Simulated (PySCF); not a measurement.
Isomers of C3H5N. Isolated molecules, 0 K electronic values unless said otherwise. One relaxed conformer stands for each flexible species; it need not be the lowest. Strings in code marks are SMILES. All members: neutral, multiplicity 1. Level: B3LYP-D3(BJ)/def2-TZVP // PBE0-D4/def2-TZVP (PySCF), beside PBE-D3(BJ)/def2-TZVP // PBE0-D4/def2-TZVP (PySCF) at the same geometries. B3LYP has the VWN-RPA correlation part, as in Gaussian. 

| species | HOMO–LUMO gap, PBE (eV) | HOMO–LUMO gap, B3LYP-D3(BJ) (eV) |
|---|---|---|
| `C=CN=C` (C–C–N–C torsion 180°) | 3.88 | 5.67 |
| `C=C=CN` (C–C–N–H torsion 143°) | 3.98 | 5.67 |
| `CC=C=N` | 4.20 | 6.00 |
| `C=C=NC` | 4.52 | 6.32 |
| `NC1=CC1` (H–N–C–C torsion 22°) | 4.85 | withheld |
| `CC#CN` | 4.94 | 6.40 |
| `C#CCN` (C–C–N–H torsion 58°) | 5.52 | 7.38 |
| `CCC#N` | 7.52 | 9.25 |

Q: Fit y = a + b·x, y being the HOMO–LUMO gap at the first level, to the 7 complete rows by least squares, with x = the PBE value in eV. Give a, b and the rms residual, and predict the withheld value.

A: Means of the 7 rows: x̄ = 4.9371, ȳ = 6.67 eV. Σ(x − x̄)² = 9.7619 and Σ(x − x̄)(y − ȳ) = 9.731, so b = 0.997 and a = ȳ − b·x̄ = 1.748 eV. The rms residual is 0.122 eV. At x = 4.85 the line gives 6.58 eV. The run for `NC1=CC1` (H–N–C–C torsion 22°) gave 6.27 eV, so the line is off by 0.31 eV, more than twice the rms residual.

Codes: PySCF.
